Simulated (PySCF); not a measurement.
`C/N=C/c1ccccn1`: 4 charge schemes on one density

C7H8N2.
SMILES with atom numbers: `[CH3:1]/[N:2]=[CH:3]/[c:4]1[cH:5][cH:6][cH:7][cH:8][n:9]1` (hydrogens: H10, H11, H12 on C1; H13 on C3; H14 on C5; H15 on C6; H16 on C7; H17 on C8)

Cartesian coordinates in Å at the GFN2-xTB level; atoms count from 1:
```xyz
17
C7H8N2 angstrom
C      3.3846   -0.1556   -0.0145
N      2.0247    0.2363    0.1503
C      1.1052   -0.6254    0.1052
C     -0.2979   -0.2600    0.2642
C     -0.6930    1.0592    0.4969
C     -2.0415    1.3311    0.6336
C     -2.9478    0.2852    0.5333
C     -2.4542   -0.9909    0.2998
N     -1.1707   -1.2619    0.1698
H      3.9345    0.1387    0.8811
H      3.8002    0.4045   -0.8536
H      3.5175   -1.2320   -0.1900
H      1.2845   -1.6964   -0.0589
H      0.0606    1.8266    0.5633
H     -2.3843    2.3402    0.8143
H     -4.0091    0.4523    0.6320
H     -3.1204   -1.8400    0.2128
```

Density: PBE0/pcSseg-1 (PySCF); schemes: Mulliken, IAO, Hirshfeld and ESP-fitted. One conformer (not necessarily the lowest) at the GFN2-xTB geometry, without solvent, vibrations or thermal averaging.

Tabulate the Mulliken, IAO, Hirshfeld and ESP-fitted charges.

In e:

| atom | environment | Mulliken | IAO | Hirshfeld | ESP-fitted |
| --- | --- | --- | --- | --- | --- |
| C1 | N-methyl carbon | -0.090 | -0.303 | -0.071 | -0.223 |
| N2 | imine nitrogen | -0.441 | -0.267 | -0.134 | -0.404 |
| C3 | imine carbon | +0.205 | +0.016 | +0.032 | +0.283 |
| C4 | substituted aromatic carbon | +0.015 | +0.113 | +0.050 | +0.476 |
| C5 | aromatic CH carbon | -0.029 | -0.161 | -0.044 | -0.452 |
| C6 | aromatic CH carbon | +0.001 | -0.123 | -0.030 | +0.287 |
| C7 | aromatic CH carbon | -0.173 | -0.180 | -0.050 | -0.655 |
| C8 | aromatic CH next to a ring nitrogen | +0.154 | -0.012 | +0.014 | +0.596 |
| N9 | pyridine-type nitrogen | -0.442 | -0.285 | -0.157 | -0.747 |
| H10 | methyl hydrogen | +0.124 | +0.160 | +0.051 | +0.133 |
| H11 | methyl hydrogen | +0.124 | +0.160 | +0.051 | +0.134 |
| H12 | methyl hydrogen | +0.085 | +0.113 | +0.035 | +0.086 |
| H13 | hydrogen on a C=N carbon | +0.084 | +0.117 | +0.039 | +0.031 |
| H14 | aromatic hydrogen | +0.092 | +0.176 | +0.048 | +0.141 |
| H15 | aromatic hydrogen | +0.099 | +0.160 | +0.059 | +0.084 |
| H16 | aromatic hydrogen | +0.097 | +0.160 | +0.055 | +0.225 |
| H17 | aromatic hydrogen | +0.095 | +0.156 | +0.051 | +0.008 |

Mean size of the charges over all atoms: ESP-fitted 0.292 e, IAO 0.157 e, Mulliken 0.138 e, Hirshfeld 0.057 e. Each set sums to the total charge, 0, to within 0.001 e. The ESP scheme is a least-squares fit of atom-centred charges to the potential on four shells outside the van der Waals surface, with the total charge fixed.

Lowest charge. The schemes don't all agree: Mulliken N9 (-0.442); IAO C1 (-0.303); Hirshfeld N9 (-0.157); ESP-fitted N9 (-0.747).

Highest charge. The schemes don't all agree: Mulliken C3 (+0.205); IAO H14 (+0.176); Hirshfeld H15 (+0.059); ESP-fitted C8 (+0.596).

Sum the charges by element.

| element | atoms | Mulliken | IAO | Hirshfeld | ESP-fitted |
| --- | --- | --- | --- | --- | --- |
| C | 7 | +0.083 | -0.649 | -0.098 | +0.311 |
| N | 2 | -0.883 | -0.552 | -0.292 | -1.151 |
| H | 8 | +0.800 | +1.201 | +0.390 | +0.840 |

How many electrons does the ESP-fitted scheme count on C1?

Z − q = 6 − (-0.223) = 6.223.

Timing: the PBE0/pcSseg-1 NMR shielding run behind this (17 atoms in its input) took 27 s of wall time on one thread (processor not recorded).
